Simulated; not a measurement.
Results of a calculation; reference values are marked as such.
Ge2+, configuration [Ar] 3d9 4s2 4p1 (not the ground configuration).

Level of theory: scalar-relativistic Kohn-Sham, RPBE, spin-polarised, spherical densities, finite nucleus; open shells are filled with parallel spins first; Fermi nuclear charge, rms radius 4.0742 fm (a radial shooting solver on a logarithmic mesh with Libxc functionals).

Energy parts (eV):
part                       energy
total                  -57062.354
kinetic                 58099.110
electron-nucleus      -136613.892
Hartree                 23593.672
exchange-correlation    -2141.243

Orbitals (lengths in bohr, moments of r in powers of bohr; r(max) is where P^2 peaks):
\begin{tabular}{lrrrrr}
orbital & occ. & eigenvalue (eV) & r(max) & <1/r> & <r^4> \\ \hline
1s up & 1 & -10995.01 & 0.03072 & 32.39 & 0.00002275 \\
1s down & 1 & -10994.95 & 0.03072 & 32.39 & 0.00002274 \\
2s up & 1 & -1406.209 & 0.1760 & 7.106 & 0.004691 \\
2s down & 1 & -1405.359 & 0.1760 & 7.109 & 0.004683 \\
2p up & 3 & -1232.662 & 0.1413 & 6.965 & 0.003444 \\
2p down & 3 & -1232.001 & 0.1412 & 6.968 & 0.003437 \\
3s up & 1 & -200.8678 & 0.5406 & 2.302 & 0.3121 \\
3s down & 1 & -199.4095 & 0.5409 & 2.299 & 0.3132 \\
3p up & 3 & -147.6658 & 0.5406 & 2.154 & 0.3943 \\
3p down & 3 & -146.2112 & 0.5411 & 2.151 & 0.3960 \\
3d up & 5 & -60.6367 & 0.4966 & 1.844 & 0.8578 \\
3d down & 4 & -59.1319 & 0.4978 & 1.840 & 0.8638 \\
4s up & 1 & -33.1407 & 1.616 & 0.7098 & 23.32 \\
4s down & 1 & -31.6726 & 1.610 & 0.7090 & 24.11 \\
4p up & 1 & -22.8491 & 1.868 & 0.5952 & 47.04 \\
4p down & 0 & -21.4641 & 1.870 & 0.5879 & 50.70 \\
\end{tabular}

The highest occupied level is 4p up at -22.849 eV. The electron density at the nucleus is 3.213e+04 e/bohr^3 (large components only). Spin moment in Bohr magnetons: 2.

Time and hardware: the run behind this took 0.13 s of wall time on one thread (processor not recorded).
